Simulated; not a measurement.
Results of a calculation; reference values are marked as such.
All-electron atom: neutral darmstadtium in [Rn] 5f14 6d9 7s1 (a chosen configuration; the ground configuration is not known).

Level of theory: scalar-relativistic Kohn-Sham, r2SCAN, spin-unpolarised, spherical densities, finite nucleus; meta-GGA in the generalised Kohn-Sham scheme; Fermi nuclear charge, rms radius 6.05 fm (estimated from 0.836 A^(1/3) + 0.57 fm) (a radial shooting solver on a logarithmic mesh with Libxc functionals).

Energy parts (eV):
| part | energy |
|---|---|
| total | -1215805.31 |
| kinetic | 1584236.54 |
| electron-nucleus | -3218208.60 |
| Hartree | 436093.94 |
| exchange-correlation | -17927.19 |

Orbitals (lengths in bohr, moments of r in powers of bohr; r(max) is where P^2 peaks):
\begin{tabular}{lrrr}
orbital & occ. & eigenvalue (eV) & r(max) \\ \hline
1s & 2 & -183101.6 & 0.005533 \\
2s & 2 & -36979.84 & 0.03554 \\
2p & 6 & -28144.67 & 0.03264 \\
3s & 2 & -9873.715 & 0.1026 \\
3p & 6 & -7504.781 & 0.1105 \\
3d & 10 & -6005.223 & 0.09155 \\
4s & 2 & -2793.952 & 0.2274 \\
4p & 6 & -2025.417 & 0.2528 \\
4d & 10 & -1451.995 & 0.2556 \\
4f & 14 & -912.1990 & 0.2162 \\
5s & 2 & -706.3499 & 0.4557 \\
5p & 6 & -454.1433 & 0.5190 \\
5d & 10 & -247.0711 & 0.5713 \\
6s & 2 & -119.6974 & 0.9135 \\
5f & 14 & -56.5108 & 0.6385 \\
6p & 6 & -53.9359 & 1.110 \\
7s & 1 & -8.0852 & 2.223 \\
6d & 9 & -5.8393 & 1.489 \\
\end{tabular}

The highest occupied level is 6d at -5.839 eV. Summed over all electrons, <r^2> = 78.91 bohr^2, which gives a Langevin (diamagnetic) susceptibility term of -62.5 x 10^-6 cm^3/mol. The density falls to 0.001 e/bohr^3 at r = 4.41 bohr.

Timing: the calculation behind this took 0.18 s on one thread (processor not recorded).
